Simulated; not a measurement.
No+, 101 electrons, occupied as [Rn] 5f14 7s(up 0.625, down 0.375) (fractional occupations, a model configuration).

Method: scalar-relativistic Kohn-Sham, PBE, spin-polarised, spherical densities, point nucleus; computed with a radial shooting solver on a logarithmic mesh with Libxc functionals.

Energy parts (hartree):
part                       energy
total                 -36592.2406
kinetic                45546.4077
electron-nucleus      -94953.7022
Hartree                13387.1495
exchange-correlation    -572.0955

Orbitals (lengths in bohr, moments of r in powers of bohr; <r^-3> diverges for s and p1/2):
| orbital | occ. | eigenvalue (hartree) | <1/r> | <r^4> | <r^-3> | <r^2> |
|---|---|---|---|---|---|---|
| 1s up | 1 | -5530.123 | 151.4 | 1.093e-07 | - | 0.0001914 |
| 1s down | 1 | -5530.123 | 151.4 | 1.093e-07 | - | 0.0001914 |
| 2s up | 1 | -1077.558 | 35.68 | 0.00001417 | - | 0.002822 |
| 2s down | 1 | -1077.558 | 35.68 | 0.00001417 | - | 0.002822 |
| 2p up | 3 | -854.7970 | 27.63 | 0.00001473 | 74850 | 0.002707 |
| 2p down | 3 | -854.7970 | 27.63 | 0.00001473 | 74850 | 0.002707 |
| 3s up | 1 | -280.7211 | 12.96 | 0.0004997 | - | 0.01817 |
| 3s down | 1 | -280.7211 | 12.96 | 0.0004997 | - | 0.01817 |
| 3p up | 3 | -220.3949 | 10.75 | 0.0006589 | 18930 | 0.02052 |
| 3p down | 3 | -220.3949 | 10.75 | 0.0006589 | 18930 | 0.02052 |
| 3d up | 5 | -176.9024 | 9.832 | 0.0005179 | 1885 | 0.01727 |
| 3d down | 5 | -176.9024 | 9.832 | 0.0005179 | 1885 | 0.01727 |
| 4s up | 1 | -75.70477 | 5.674 | 0.009610 | - | 0.08212 |
| 4s down | 1 | -75.70474 | 5.674 | 0.009610 | - | 0.08212 |
| 4p up | 3 | -56.12777 | 4.814 | 0.01431 | 5253 | 0.09940 |
| 4p down | 3 | -56.12773 | 4.814 | 0.01431 | 5253 | 0.09940 |
| 4d up | 5 | -39.55010 | 4.337 | 0.01751 | 486.2 | 0.1073 |
| 4d down | 5 | -39.55005 | 4.337 | 0.01751 | 486.2 | 0.1073 |
| 4f up | 7 | -23.00179 | 3.996 | 0.01738 | 112.7 | 0.1006 |
| 4f down | 7 | -23.00176 | 3.996 | 0.01738 | 112.7 | 0.1006 |
| 5s up | 1 | -17.67021 | 2.636 | 0.1533 | - | 0.3316 |
| 5s down | 1 | -17.67023 | 2.636 | 0.1533 | - | 0.3316 |
| 5p up | 3 | -11.36786 | 2.217 | 0.2665 | 1378 | 0.4332 |
| 5p down | 3 | -11.36789 | 2.217 | 0.2665 | 1378 | 0.4332 |
| 5d up | 5 | -5.64154 | 1.864 | 0.5100 | 107.5 | 0.5825 |
| 5d down | 5 | -5.64153 | 1.864 | 0.5099 | 107.5 | 0.5825 |
| 5f up | 7 | -0.47070 | 1.280 | 4.635 | 13.13 | 1.387 |
| 5f down | 7 | -0.47022 | 1.281 | 4.575 | 13.14 | 1.382 |
| 6s up | 1 | -2.61202 | 1.107 | 3.817 | - | 1.621 |
| 6s down | 1 | -2.61163 | 1.107 | 3.812 | - | 1.621 |
| 6p up | 3 | -1.20042 | 0.8273 | 11.79 | 194.6 | 2.759 |
| 6p down | 3 | -1.19888 | 0.8282 | 11.71 | 195.1 | 2.752 |
| 7s up | 0.625 | -0.36316 | 0.3653 | 260.5 | - | 13.07 |
| 7s down | 0.375 | -0.35656 | 0.3652 | 261.4 | - | 13.09 |

The highest occupied level is 7s down at -9.703 eV. Spin moment in Bohr magnetons: 0.25. Summed over all electrons, <r^2> = 64.92 bohr^2, which gives a Langevin (diamagnetic) susceptibility term of -51.4 x 10^-6 cm^3/mol. The density falls to 0.001 e/bohr^3 at r = 4.28 bohr.

The run behind this took 0.44 s of wall time on one thread (processor not recorded).
